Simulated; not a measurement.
An input meant for trans-[FeF2(en)2]+ (C4H16F2FeN4⁺) (charge 1, sextet).

```yaml
crystal:
  periodic: [false, false, false]
  atoms:
    - {symbol: C, position_ang: [2.548726, 1.627109, -0.317650]}
    - {symbol: C, position_ang: [1.501731, 2.555760, 0.289096]}
    - {symbol: C, position_ang: [-2.566016, -1.484099, -0.287278]}
    - {symbol: C, position_ang: [-1.643298, -2.538759, 0.315238]}
    - {symbol: F, position_ang: [0.126277, -0.188700, 1.841301]}
    - {symbol: F, position_ang: [0.183528, -0.123455, -1.840954]}
    - {symbol: Fe, position_ang: [0.106438, -0.107147, 0.000328]}
    - {symbol: N, position_ang: [2.290299, 0.238866, 0.120878]}
    - {symbol: N, position_ang: [0.150338, 2.115758, -0.122272]}
    - {symbol: N, position_ang: [-2.116462, -0.136694, 0.126839]}
    - {symbol: N, position_ang: [-0.254089, -2.288425, -0.124946]}
    - {symbol: H, position_ang: [2.502744, 0.112823, 1.122149]}
    - {symbol: H, position_ang: [2.864110, -0.427702, -0.412836]}
    - {symbol: H, position_ang: [3.567093, 1.976570, -0.043344]}
    - {symbol: H, position_ang: [2.476423, 1.643135, -1.424780]}
    - {symbol: H, position_ang: [1.544595, 2.504991, 1.397050]}
    - {symbol: H, position_ang: [1.712763, 3.606436, -0.004379]}
    - {symbol: H, position_ang: [-0.000641, 2.279590, -1.129815]}
    - {symbol: H, position_ang: [-0.572729, 2.634002, 0.394187]}
    - {symbol: H, position_ang: [-2.277412, 0.012701, 1.135085]}
    - {symbol: H, position_ang: [-2.630980, 0.591089, -0.386723]}
    - {symbol: H, position_ang: [-3.617579, -1.688984, 0.007388]}
    - {symbol: H, position_ang: [-2.517317, -1.524412, -1.395422]}
    - {symbol: H, position_ang: [-1.657026, -2.469213, 1.422579]}
    - {symbol: H, position_ang: [-1.999949, -3.554086, 0.038908]}
    - {symbol: H, position_ang: [-0.131105, -2.499247, -1.126948]}
    - {symbol: H, position_ang: [0.409541, -2.867908, 0.406299]}
basis:
  gaussian: {orbitals: 6-31G}
total_charge: 4
hamiltonian: {xc: {name: B97}}
scf: {omitted_lower_state_checks: [starts]}
output: {forces: true}
```

```sh
$ dft run in.yaml --threads 2 --pin off --events-out ev --progress --plain --max-ram 32768MiB --backend cuda --devices 0, --max-vram 18GiB
```

It prints (some lines left out):

```
Functional definition: B97
1972 factors; integrals over basis functions are off by at most 1.8e-4 eV
mean field evaluation 1: about -49864.9012 eV, gradient 3.5e2 eV
mean field evaluation 2: about -45673.3528 eV, gradient 8.3e2 eV
mean field evaluation 4: about -49673.4738 eV, gradient 4.6e2 eV
mean field evaluation 8: about -50016.4000 eV, gradient 2.3e2 eV
mean field evaluation 16: about -50117.9300 eV, gradient 1.3e0 eV
mean field evaluation 32: about -50118.0210 eV, gradient 5.4e-6 eV
mean field -50118.02102543 eV, -1841.8033014700 hartree, gradient 5.4e-6 eV, S^2 0.000000; 0 other end points of the search recorded, 0 dependent functions left out
reference -50118.02107052 eV, -1841.8033031269 hartree; 54, 54 occupied and 97, 97 virtual orbitals, 1972 factors
Total energy: -50118.02107052 eV, -1841.8033031269 hartree
Atom 0 at     2.548726     1.627109    -0.317650 Å, force    -1.702048     0.688388    -1.632057 eV/Å
Atom 1 at     1.501731     2.555760     0.289096 Å, force     1.026179    -1.718483     1.658261 eV/Å
Atom 2 at    -2.566016    -1.484099    -0.287278 Å, force     1.707666    -1.033863    -1.663181 eV/Å
Atom 3 at    -1.643298    -2.538759     0.315238 Å, force    -0.673297     1.703556     1.637664 eV/Å
Atom 4 at     0.126277    -0.188700     1.841301 Å, force     0.080065     0.106400    -3.219401 eV/Å
Atom 5 at     0.183528    -0.123455    -1.840954 Å, force    -0.099030    -0.086099     3.219136 eV/Å
Atom 6 at     0.106438    -0.107147     0.000328 Å, force     0.037327    -0.037390    -0.001747 eV/Å
Atom 7 at     2.290299     0.238866     0.120878 Å, force     0.263385     0.853270     0.823196 eV/Å
Atom 8 at     0.150338     2.115758    -0.122272 Å, force     0.650684     0.402408    -0.973177 eV/Å
Atom 9 at    -2.116462    -0.136694     0.126839 Å, force    -0.404273    -0.650750     0.972981 eV/Å
Atom 10 at    -0.254089    -2.288425    -0.124946 Å, force    -0.857755    -0.256787    -0.821395 eV/Å
Atom 11 at     2.502744     0.112823     1.122149 Å, force    -0.266675    -0.320605     0.501378 eV/Å
Atom 12 at     2.864110    -0.427702    -0.412836 Å, force    -0.024541    -0.503712    -0.353727 eV/Å
Atom 13 at     3.567093     1.976570    -0.043344 Å, force     0.734764    -0.238306     0.065128 eV/Å
Atom 14 at     2.476423     1.643135    -1.424780 Å, force     0.478107     0.092494     0.211890 eV/Å
Atom 15 at     1.544595     2.504991     1.397050 Å, force     0.051530     0.512189    -0.180530 eV/Å
Atom 16 at     1.712763     3.606436    -0.004379 Å, force    -0.368401     0.788912    -0.038500 eV/Å
Atom 17 at    -0.000641     2.279590    -1.129815 Å, force    -0.270266    -0.306564    -0.464010 eV/Å
Atom 18 at    -0.572729     2.634002     0.394187 Å, force    -0.421119    -0.081917     0.366658 eV/Å
Atom 19 at    -2.277412     0.012701     1.135085 Å, force     0.308671     0.267152     0.464187 eV/Å
Atom 20 at    -2.630980     0.591089    -0.386723 Å, force     0.084008     0.421245    -0.365343 eV/Å
Atom 21 at    -3.617579    -1.688984     0.007388 Å, force    -0.786103     0.373837     0.040126 eV/Å
Atom 22 at    -2.517317    -1.524412    -1.395422 Å, force    -0.512403    -0.048940     0.181198 eV/Å
Atom 23 at    -1.657026    -2.469213     1.422579 Å, force    -0.095767    -0.476881    -0.213060 eV/Å
Atom 24 at    -1.999949    -3.554086     0.038908 Å, force     0.232936    -0.736425    -0.067828 eV/Å
Atom 25 at    -0.131105    -2.499247    -1.126948 Å, force     0.321594     0.266251    -0.500983 eV/Å
Atom 26 at     0.409541    -2.867908     0.406299 Å, force     0.504764     0.020622     0.353133 eV/Å
Dipole moment:    -0.166553     0.167547    -0.000163 e Å
Checks for a lower state left out: starts
```

In this input the charge is far from what the species holds (4 typed, 1 meant). The run converged. The result belongs to that input, not to the species as meant.

The 6-31G sets use Cartesian d functions. This restricted singlet of an open-shell metal wasn't tested against broken symmetry or higher spin.

Run time: the run behind this (27 atoms in its input) took 11 s of wall time on one NVIDIA H100 GPU, with 2 threads of AMD EPYC 7R13. The host and GPU were shared with other jobs. The program was a development build.
